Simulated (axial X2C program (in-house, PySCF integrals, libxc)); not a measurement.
Which molecule has these constants?

Computed with an in-house relativistic program for diatomic molecules, spin-free (one-electron X2C) or two-component (2c: spin–orbit coupling with atomic mean-field Coulomb and Gaunt terms, which also bring small scalar terms), in Dyall basis sets with cores contracted in-house; open shells are unrestricted.

A two-component PBE0 calculation in a Dyall 3-zeta basis gave Re = 2.928 Å, ωe = 208.1 cm⁻¹, De = 2.20 eV, dipole magnitude 4.00 D, Ω = 1/2.

Which molecule is it?
A. CaAt
B. BeAt
C. MgAt

A. The others have MgAt 2.709 Å and 261.1 cm⁻¹ (Ω = 1/2); BeAt 2.295 Å and 531.1 cm⁻¹ (Ω = 1/2).

Each entry is the lowest single determinant of a limited PBE0 search at one distance. De goes to single-determinant-based atoms at the same level (for ions the charge split of lowest energy) and is withheld (n/a) where an atom does not fit its ground term or J level. Main or longest-lived isotopes. The functionals have no current term, which raises determinants with orbital currents.

Cost: 3 timed runs behind this (inputs of 2 atoms) took 7.7 to 19 s of wall time each, on 1 to 2 threads of Arm Neoverse V1 (where recorded). Some hosts were shared, so the times are rough.
